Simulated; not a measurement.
Species: No+. Configuration: [Rn] 5f14 7s1. Calculated with a radial shooting solver on a logarithmic mesh with Libxc functionals: scalar-relativistic Kohn-Sham, PBE, spin-polarised, spherical densities, finite nucleus; open shells are filled with parallel spins first (spin-orbit coupling, left out, can overturn this in heavy ions); Fermi nuclear charge, rms radius 5.9 fm (estimated from 0.836 A^(1/3) + 0.57 fm).

Unscreened Slater integrals over Kohn-Sham orbitals (cm^-1). They are taken over the spin-up orbitals.

F0(7s,7s): 58183
F0(7s,5f): 73936
G3(7s,5f): 3804.3
F0(7s,6p): 71445
G1(7s,6p): 7853.0
F0(7s,6s): 73233
G0(7s,6s): 2606.2
F0(5f,5f): 190990
F2(5f,5f): 93317
F4(5f,5f): 60628
F6(5f,5f): 44437
F0(5f,6p): 145090
F2(5f,6p): 61220
G2(5f,6p): 38808
G4(5f,6p): 28512
F0(5f,6s): 173070
G3(5f,6s): 52148
F0(6p,6p): 126540
F2(6p,6p): 68691
F0(6p,6s): 140760
G1(6p,6s): 83783
F0(6s,6s): 163530

Cost: the run behind this took 0.39 s of wall time on one thread (processor not recorded).
